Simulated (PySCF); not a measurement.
OTa (SMILES [O]=[Ta]), doublet, geometry from GFN2-xTB (such geometries of metal compounds can be far from the true shape) (core potentials on Ta).

PySCF was given this input:
```python
from pyscf import gto, scf, dft, solvent

mol = gto.Mole()
mol.atom = '''
    Ta   -0.00000000   -0.00000000   -0.16990351
    O     0.00000000    0.00000000    1.55036957
'''
mol.basis = 'def2-svp'
mol.ecp = {'Ta': 'def2-svp'}
mol.spin = 1
mol.verbose = 3
mol.build()

mf = dft.UKS(mol)
mf.xc = 'pbe0'
mf = mf.PCM()
mf.with_solvent.method = 'IEF-PCM'
mf.with_solvent.eps = 19.264
mf.with_solvent.vdw_scale = 1.0
mf.kernel()
```

Task: What does this run give for the dipole moment, HOMO energy, <S^2>, total energy?

Result: 
| Property | Result |
|---|---|
| dipole moment | 6.19 D |
| HOMO energy | -4.59 eV |
| <S^2> | 0.758 |
| total energy | -132.050937 Ha |

These values belong to the state on which the SCF converged, which isn't shown to be the lowest.
